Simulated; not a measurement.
Abridged output of a molecular run:

```
Functional definition: HF
1686 factors; integrals over basis functions are off by at most 9.7e-4 eV
mean field evaluation 1: about -26890.4173 eV, gradient 3.6e1 eV
mean field evaluation 2: about -26890.7074 eV, gradient 3.6e1 eV
mean field evaluation 4: about -26893.9809 eV, gradient 4.3e0 eV
mean field evaluation 8: about -26894.0589 eV, gradient 2.1e-1 eV
mean field -26894.05922859 eV, -988.3384472027 hartree, gradient 4.1e-6 eV, S^2 0.000000; 0 other end points of the search recorded, 0 dependent functions left out
14 core orbitals not correlated: weight in the atoms' cores, before any rotation towards them, 1.000 or more for the frozen orbitals, at most 0.000 for the correlated occupied ones
reference -26894.05922859 eV, -988.3384472027 hartree; 18, 18 occupied and 246, 246 virtual orbitals, 1686 factors
second order -28.87032742 eV of doubles, -0.00000000 eV of singles
cycle   1  -29.47990238 eV  change   -6.1e-1 eV  update   1.2e-1
cycle   2  -30.18588413 eV  change   -7.1e-1 eV  update   3.6e-2
cycle   3  -30.35372732 eV  change   -1.7e-1 eV  update   2.1e-2
cycle   4  -30.33688793 eV  change    1.7e-2 eV  update   5.8e-3
cycle   5  -30.33124406 eV  change    5.6e-3 eV  update   3.1e-3
cycle   6  -30.33303710 eV  change   -1.8e-3 eV  update   1.1e-3
cycle   7  -30.33269600 eV  change    3.4e-4 eV  update   4.2e-4
cycle   8  -30.33249475 eV  change    2.0e-4 eV  update   1.6e-4
cycle   9  -30.33259832 eV  change   -1.0e-4 eV  update   7.8e-5
cycle  10  -30.33261563 eV  change   -1.7e-5 eV  update   3.7e-5
perturbative correction -1.15130296 eV, -0.0423096033 hartree
Total energy: -26925.54314718 eV, -989.4954598703 hartree
```

Its atoms:

```xyz
11

O    -0.8205    1.2413    1.0380
C     0.4004    0.6191    1.1484
F     0.3098   -0.4818    2.0144
B     0.7878   -0.0077   -0.2649
Si   -0.5666   -0.9788   -1.4057
Cl    2.4333    0.1746   -0.8011
H    -0.9984    1.7589    1.8297
H     1.1594    1.2730    1.5949
H    -1.6956   -1.5157   -0.6056
H    -1.0970    0.0023   -2.3941
H     0.0874   -2.0852   -2.1540
```

Problem. Which basis set was used?
A. def2-TZVPP
B. cc-pV(Q+d)Z
C. def2-SVP
D. cc-pV(D+d)Z

Solution. A. It gives 278 functions.

Problem. Write the keys of the input that set method, charge and spin (a neutral closed shell needs none for the last two).

Solution. 
```yaml
correlation: {method: ccsd_t}
```

Wall-clock time of a run on this molecule (11 atoms): CCSD(T)/def2-TZVPP single point, 6.3 min. It ran on 4 threads of Arm Neoverse V1. The host was shared with other jobs. The program was a development build.
